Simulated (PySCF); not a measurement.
Relaxation of singlet H₂ThS

Method: PySCF, B3LYP, basis Th Stuttgart RSC 1997 with ECP60, S def2-SVP, H def2-SVP (scalar-relativistic core potentials, no spin–orbit coupling, density fitting). A (50,194) grid was used.

A start displaced from a saddle point along its imaginary mode, of Cs symmetry, held to at least that symmetry:

Coordinates in bohr (charge 0 multiplicity 1):
```
Th    0.4727    0.0029    0.2462
S    -3.5775   -0.0065   -1.8635
H     0.7460   -0.2268    4.2439
H     3.9053   -0.2268   -1.8210
```

Task: What does it relax to?

Result: It ends at Cs with Th–H 2.068 Å (×2), Th–S 2.395 Å; H–Th–H 100.9°, H–Th–S 101.7° (×2) (after a last refinement on a finer grid). A frequency run shows a minimum. Other isomers or separated fragments may lie lower.

Task: How much energy is released, and in how many steps?

Result: 37.2 kJ/mol in 11 steps.

Stability towards spin polarisation was not tested. No spin–orbit coupling is included, which matters more the heavier the element.

Timing: of two timed runs behind this (inputs of 4 atoms), the shorter took 34 s of wall time and the longer 56 s, on 4 threads (processor not recorded).
